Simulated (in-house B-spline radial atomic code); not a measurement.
The outermost shell (largest non-relativistic mean radius) with and without relativity; Dirac values are averaged over j. Computed with a B-spline radial code for spherical atoms: non-relativistic Hartree-Fock and Dirac-Hartree-Fock, averages of the configuration (point nuclei without relativity, finite nuclei with it).

```tsv
ion	configuration	outermost shell	radius non-relativistic (bohr)	radius Dirac (bohr)	radius change (%)	level non-relativistic (eV)	level Dirac (eV)	spin-orbit splitting (eV)
Mn4+	[Ar] 3d3	3d	0.95861	0.96177	0.32922	-72.017	-71.657	0.14675
Sr4+	[Ar] 3d10 4s2 4p4	4p	1.4603	1.4519	-0.57739	-71.326	-71.586	1.4158
Cd4+	[Kr] 4d8	4d	1.1412	1.1484	0.62837	-72.143	-71.288	0.86323
U4+	[Rn] 5f2	6p	1.8063	1.7257	-4.4631	-61.837	-64.694	10.684
```

Time and hardware: 8 timed runs behind this needed 0.05 to 2 s of wall time each (median 0.57 s), on one thread (processor not recorded).
